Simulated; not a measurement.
RhCl porphine (C20H12ClN4Rh), relaxed as a triplet with UKS r2SCAN-D4/def2-SVP, starting from the r2SCAN-D4/def2-SVP geometry of the neutral singlet. Force threshold 0.03 eV/Å.

In the def2 sets Rh takes a core potential; there is no spin–orbit coupling. Single mean-field runs in def2-SVP are fitted with def2-universal-jkfit. At r2SCAN-D4/def2-SVP a singlet of charge 0 lies 0.82 eV below the triplet, each at its own geometry.

Start:

```xyz
38

C    -0.7001   -4.1580    0.7793
C    -1.7806   -3.6304    1.4272
C    -1.6904   -2.1970    1.2925
C    -2.6155   -1.2926    1.8025
C    -2.5489    0.0917    1.6878
C    -3.5214    1.0098    2.2284
C    -3.1112    2.2674    1.8880
C    -1.8873    2.1201    1.1390
C    -1.1587    3.1726    0.5956
C     0.0242    3.0558   -0.1262
C     0.7645    4.1645   -0.6769
C     1.8456    3.6369   -1.3238
C     1.7678    2.2047   -1.1696
C     2.6789    1.2991   -1.7021
C     2.6263   -0.0838   -1.5654
C     3.5858   -1.0031   -2.1264
C     3.1747   -2.2608   -1.7876
C     1.9633   -2.1123   -1.0187
C     1.2199   -3.1661   -0.4984
C     0.0522   -3.0480    0.2474
N    -0.5566   -1.8636    0.5897
N     1.6594   -0.7787   -0.8777
N     0.6637    1.8745   -0.4196
N    -1.5522    0.7897    1.0474
H    -0.4217   -5.2053    0.6637
H    -2.5774   -4.1528    1.9564
H    -3.4724   -1.7068    2.3394
H    -4.4027    0.7128    2.7965
H    -3.5843    3.2221    2.1174
H    -1.5515    4.1809    0.7478
H     0.4799    5.2113   -0.5714
H     2.6369    4.1586   -1.8619
H     3.5089    1.7107   -2.2816
H     4.4609   -0.7065   -2.7045
H     3.6407   -3.2162   -2.0285
H     1.5849   -4.1772   -0.6948
Rh    0.0012    0.0002    0.0020
Cl   -1.2066   -0.1241   -1.9131
```

**Question.** Estimate the energy that the relaxation releases and the steps that it takes.

**Answer.** 19.6 kJ/mol, in 7 steps; 71 s on 2 threads of AMD EPYC 7R13 on a shared host and a share (18 GiB) of an NVIDIA H100 80GB HBM3. No frequencies were taken in this run, so the end may be a saddle point.

**Question.** Does the start keep its bonding and symmetry?

**Answer.** By distances, no bond broke or formed. The bond that changes most is Rh37–Cl38, from 2.27 to 2.42 Å (atoms count from 1). Point group C4v at the start, C2v at the end, both within 0.05 Å.

**Question.** Predict the relaxed structure.

**Answer.** 
```xyz
38

C    -0.6423   -4.1345    0.8501
C    -1.7275   -3.6044    1.5010
C    -1.6677   -2.1809    1.3274
C    -2.6201   -1.2848    1.8072
C    -2.5909    0.0955    1.6418
C    -3.5609    1.0144    2.1949
C    -3.1507    2.2706    1.8559
C    -1.9301    2.1196    1.0952
C    -1.1651    3.1716    0.6040
C     0.0397    3.0481   -0.0841
C     0.8048    4.1510   -0.5924
C     1.8903    3.6209   -1.2430
C     1.7902    2.1934   -1.1333
C     2.6853    1.2914   -1.7038
C     2.6033   -0.0942   -1.6222
C     3.5735   -1.0131   -2.1750
C     3.1632   -2.2693   -1.8362
C     1.9422   -2.1184   -1.0760
C     1.2299   -3.1650   -0.5013
C     0.0826   -3.0358    0.2779
N    -0.5479   -1.8502    0.5933
N     1.6187   -0.7907   -0.9711
N     0.6643    1.8620   -0.4086
N    -1.6193    0.7906    0.9701
H    -0.3581   -5.1821    0.7511
H    -2.5136   -4.1293    2.0439
H    -3.4575   -1.7049    2.3692
H    -4.4329    0.7173    2.7774
H    -3.6135    3.2266    2.1001
H    -1.5346    4.1847    0.7790
H     0.5325    5.1998   -0.4745
H     2.6884    4.1470   -1.7666
H     3.5289    1.7121   -2.2558
H     4.4576   -0.7148   -2.7381
H     3.6380   -3.2241   -2.0612
H     1.6054   -4.1775   -0.6667
Rh   -0.0579   -0.0059   -0.0918
Cl   -1.3485   -0.1366   -2.1380
```
Bond lengths: 20 × C–C 1.36 to 1.45 Å; 8 × C–N 1.37 to 1.38 Å; 4 × N–Rh 2.03 to 2.05 Å; 1 × Cl–Rh 2.42 Å; 12 × C–H 1.09 Å.
